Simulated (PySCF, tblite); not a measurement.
Isomers of C7H9NO. All values are computed: GFN2-xTB (tblite) harmonic vibrations without scaling, gas phase. Errors from tens to a few hundred cm⁻¹ against measured bands are possible. One conformer each.

Electronic energies: PBE0/pcSseg-1 single points on the GFN2-xTB geometries (PySCF, gas phase).

```json
{"SMILES": "C=C[C@@H]1C=C[C@H]1NC=O", "electronic energy, lowest = 0 (kcal/mol)": "35.6"}
{"SMILES": "C#CC(=O)N(C)C1CC1", "electronic energy, lowest = 0 (kcal/mol)": "54.0"}
{"SMILES": "[H]/N=C\\C#CCC(=C)CO", "electronic energy, lowest = 0 (kcal/mol)": "68.4"}
{"SMILES": "CCOc1cccnc1", "electronic energy, lowest = 0 (kcal/mol)": "0.0"}
{"SMILES": "COCc1ccncc1", "electronic energy, lowest = 0 (kcal/mol)": "6.1"}
{"SMILES": "C#CC(=O)NCCC=C", "electronic energy, lowest = 0 (kcal/mol)": "47.1"}
{"SMILES": "C=C=C=CC(=O)N(C)C", "electronic energy, lowest = 0 (kcal/mol)": "50.6"}
```

Question: How do GFN2-xTB zero-point energies change the relative energies?

Answer: 
```
                 SMILES  ZPE (kcal/mol)  of it from modes above 1550 cm⁻¹  electronic (kcal/mol)  with ZPE, lowest = 0 (kcal/mol)  lowest mode (cm⁻¹)  rings
            CCOc1cccnc1            91.0                              43.5                    0.0                              0.0                  60      1
            COCc1ccncc1            90.4                              42.8                    6.1                              5.5                  28      1
C=C[C@@H]1C=C[C@H]1NC=O            89.4                              46.9                   35.6                             34.1                  35      1
         C#CC(=O)NCCC=C            88.6                              48.1                   47.1                             44.8                  34      0
      C=C=C=CC(=O)N(C)C            87.6                              46.7                   50.6                             47.2                  24      0
      C#CC(=O)N(C)C1CC1            89.2                              45.3                   54.0                             52.2                  55      1
    [H]/N=C\C#CCC(=C)CO            88.2                              47.9                   68.4                             65.5                 13i      0
```

The zero-point energies span 3.4 kcal/mol, from `C=C=C=CC(=O)N(C)C` to `CCOc1cccnc1`. Slightly imaginary modes are left out of the zero-point energy: `[H]/N=C\C#CCC(=C)CO` 13.3i cm⁻¹. The order is unchanged.

Question: And how do the electronic energies of GFN2-xTB itself compare?

Answer: `CCOc1cccnc1` 0.0; `COCc1ccncc1` 8.1; `C=C[C@@H]1C=C[C@H]1NC=O` 45.9; `C#CC(=O)NCCC=C` 55.1; `C=C=C=CC(=O)N(C)C` 52.6; `C#CC(=O)N(C)C1CC1` 46.0; `[H]/N=C\C#CCC(=C)CO` 76.1 kcal/mol, lowest = 0. Against the energies above, taken from the same isomer `CCOc1cccnc1`, the largest difference is 10.3 kcal/mol.

Question: What do entropy and thermal enthalpy add at 298.15 K and 1 bar (rigid rotor, harmonic oscillator, one conformer each)?

Answer: 
| SMILES | point group | symmetry number | S (cal/(mol K)) | H − H(0) (kcal/mol) | ZPE + H − H(0) − TS (kcal/mol) |
| --- | --- | --- | --- | --- | --- |
| CCOc1cccnc1 | Cs | 1 | 90.5 | 5.92 | 69.9 |
| COCc1ccncc1 | Cs | 1 | 93.2 | 6.03 | 68.7 |
| C=C[C@@H]1C=C[C@H]1NC=O | C1 | 1 | 96.0 | 6.40 | 67.2 |
| C#CC(=O)NCCC=C | C1 | 1 | 102.6 | 7.13 | 65.2 |
| C#CC(=O)N(C)C1CC1 | C1 | 1 | 97.4 | 6.81 | 66.9 |

Not tabulated: `C=C=C=CC(=O)N(C)C` (lowest mode only 24 cm⁻¹); `[H]/N=C\C#CCC(=C)CO` (lowest mode only 13i cm⁻¹).

Wall time of the runs with 18 atoms in the input, where recorded: PBE0/pcSseg-1 NMR shielding in PySCF (7 runs), 23 s to 2.2 min each. They ran on one thread of Intel Xeon at 2.5 GHz or Intel Xeon at 2.7 GHz (where recorded). Each time covers all that its run computed. Some hosts were shared with other jobs.
